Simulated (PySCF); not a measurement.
**Assignment exercise: C$_{7}$H$_{7}$BO$_{2}$**

Bonds (- single, = double, # triple, : aromatic): O1-B2, B2-O3, O3-C4, C4-C5, C5:C6, C6:C7, C7:C8, C8:C9, C9:C10, C10-B2, C10:C5. O1 carries H11; C4 carries H12, H13; C6 carries H14; C7 carries H15; C8 carries H16; C9 carries H17.

One conformer, non-relativistic, no solvent, averaged over atoms made equivalent by symmetry, fast rotation or ring inversion. Geometry: PBE0-D3(BJ)/def2-SVP; PBE/pcSseg-1 with gauge-including orbitals; PySCF 2.14.0 with density-fitted response routines.

δ = σ(ref) − σ, references computed at the same level: $^{13}$C, $^{1}$H vs TMS.

Question: Assign these signals to the numbered atoms. $^{13}$C{$^{1}$H} NMR (computed): δ 158.5, 134.2, 133.2, 132.9, 130.5, 123.0, 76.3.

Answer: 
158.5 → C5, substituted aromatic carbon
134.2 → C9, aromatic CH: the aromatic region
133.2 → C7, aromatic CH
132.9 → C10, substituted aromatic carbon
130.5 → C8, aromatic CH: the aromatic region
123.0 → C6, aromatic CH
76.3 → C4, sp3 CH2 bonded to O, on an aromatic ring: pulled downfield by the heteroatom

C9 and C7; C7 and C10 lie closer than the usual error of such a calculation, so a measured spectrum could show them in the other order.

Question: Assign these signals to the numbered atoms. $^{1}$H NMR (400 MHz, computed): δ 7.88 (d, 1H), 7.42 (m, 1H), 7.40 (m, 1H), 7.27 (m, 1H), 5.14 (s, 2H), 4.12 (br s, 1H).

Answer: 
```tsv
δ (ppm)	atoms	environment	reason
7.88	H17	hydrogen on an aromatic CH	the ring current deshields protons in the ring plane
7.42	H15	hydrogen on an aromatic CH	–
7.40	H16	hydrogen on an aromatic CH	–
7.27	H14	hydrogen on an aromatic CH	–
5.14	H12/H13	hydrogen on an sp3 CH2 bonded to O, on an aromatic ring	its carbon carries O, hence the downfield position
4.12	H11	hydrogen on an oxygen bonded to B	labile proton, position sensitive to the medium
```

H15 and H16 lie closer than the usual error of such a calculation, so a measured spectrum could show them in the other order.

The OH or NH signal is concentration- and solvent-dependent in practice; the value given is the gas-phase one. A carbon bonded to boron is broadened by the quadrupolar boron nucleus and is often missing from a measured spectrum. Shifts are as computed. Against solution values, carbons near 30 ppm lie about +2 ppm off and those near 130 ppm about +2 ppm. Of 1211 compounds with measured shifts, 218 miss one by over three times the rms of a fit or turn the order of signals round; such compounds aren't used in these exercises. No couplings were computed; multiplicities are counted from neighbouring protons, with m where these are inequivalent, close in shift, in a saturated or five-membered ring or joined by F or P, and br s for small geminal =CH2 splittings.

Run time: the PBE/pcSseg-1 NMR shielding run behind this (17 atoms in its input) needed 44 s (wall time) on one thread (processor not recorded).
